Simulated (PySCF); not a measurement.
A survey of ²⁹Si NMR shifts

Computed data (PySCF 2.14): geometry from GFN2-xTB, GIAO PBE0/pcSseg-1 shieldings. Equivalent nuclei averaged, no relativistic terms, one conformer, no solvent model.

Shieldings were converted by a linear fit to measured shifts: ²⁹Si: δ = 279.94 − 0.822σ (rms 8.9 ppm, 72 shifts, 25.8 ppm with the 6 outliers that the fit left out vs TMS, solution or neat liquid). Occasional misses reach two or three times the rms, and more in compound classes unlike the fitted ones.

**Question.** Give the ²⁹Si shifts of `C=C(C#N)[SiH](C)C`, `CSC[Si@H]([SiH2]F)S[SiH3]`, `CO[C@@H]([SiH2]C=C=O)C(C)=S`, `C=C1[SiH2]N(C)C1=C`, `C#C[Si@@H]1[SiH2]OC=C1OC`, `C=N[SiH2][C@H](C)CC(=C)C`, `C=NC1=C[SiH2]S1`.

**Answer.** 
| compound | environment | δ (ppm) |
| --- | --- | --- |
| C=C(C#N)[SiH](C)C | silicon bonded to 3 C, H | -14.6 |
| [CH3:1][S:2][CH2:3][Si@H:4]([SiH2:5][F:6])[S:7][SiH3:8] | Si5: silicon bonded to F, Si, 2 H | 0.7 |
| [CH3:1][S:2][CH2:3][Si@H:4]([SiH2:5][F:6])[S:7][SiH3:8] | Si4: silicon bonded to C, S, Si, H | -30.1 |
| [CH3:1][S:2][CH2:3][Si@H:4]([SiH2:5][F:6])[S:7][SiH3:8] | Si8: silicon bonded to S, 3 H | -54.7 |
| CO[C@@H]([SiH2]C=C=O)C(C)=S | silicon bonded to 2 C, 2 H | -27.8 |
| C=C1[SiH2]N(C)C1=C | silicon bonded to C, N, 2 H, in a 4-membered ring | -23.4 |
| [CH:1]#[C:2][Si@@H:3]1[SiH2:4][O:5][CH:6]=[C:7]1[O:8][CH3:9] | Si4: silicon bonded to O, Si, 2 H, in a 5-membered ring | -23.2 |
| [CH:1]#[C:2][Si@@H:3]1[SiH2:4][O:5][CH:6]=[C:7]1[O:8][CH3:9] | Si3: silicon bonded to 2 C, Si, H, in a 5-membered ring | -67.1 |
| C=N[SiH2][C@H](C)CC(=C)C | silicon bonded to C, N, 2 H | -28.6 |
| C=NC1=C[SiH2]S1 | silicon bonded to C, S, 2 H, in a 4-membered ring | -45.8 |

**Question.** Order these by ²⁹Si shift, lowest first.
A. [H]/N=C\C1=C[SiH2]S1
B. C=C(/C=C\O/C=C/C)[SiH2]C
C. C=C(C#N)[SiH](C)C
D. O=C[C@@H]1C[SiH2][C@H](C2CC2)C1

**Answer.** B (-47.9 ppm, silicon bonded to 2 C, 2 H), A (-39.8 ppm, silicon bonded to C, S, 2 H, in a 4-membered ring), D (-29.3 ppm, silicon bonded to 2 C, 2 H, in a 5-membered ring), C (-14.6 ppm, silicon bonded to 3 C, H).

Time and hardware: 11 timed runs behind this (PBE0/pcSseg-1 NMR shielding; inputs of 11 to 24 atoms) took 30 s to 1.9 min of wall time each (median 57 s), on one thread of various Arm Neoverse and Intel Xeon processors. The hosts were shared with other jobs.
